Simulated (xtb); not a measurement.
F6Sb, charge -1, singlet, geometry from GFN2-xTB. Base run: GFN1-xTB run with xtb.

xtb was given this input:
```
$ xtb mol.xyz --gfn 1 --chrg -1 --uhf 0 --json

# file mol.xyz
7

F     -0.44409035    -1.33755003    -1.30118803
Sb     0.00000000    -0.00000000    -0.00000000
F      1.86128177    -0.22198035    -0.40706450
F      0.13326868    -1.35684607     1.34927937
F     -0.13326868     1.35684607    -1.34927937
F      0.44409035     1.33755003     1.30118803
F     -1.86128177     0.22198035     0.40706450
```

Each row names what was changed in the base input (with any setting that the change needs).

```csv
change,ΔE vs base (eV),SCF cycles
base,0.00,6
charge = -2; multiplicity = 2,-2.90,7
charge = 0; multiplicity = 2,13.31,8
charge = 1; multiplicity = 1,33.67,8
charge = 0; multiplicity = 4,16.88,8
charge = -1; multiplicity = 3,3.55,8
charge = -1; multiplicity = 5,17.17,9
```

All states are at the same geometry, so the differences are vertical. In GFN-xTB differences between charges lack an empirical shift and aren't ionisation energies, and spin states lack spin polarisation.
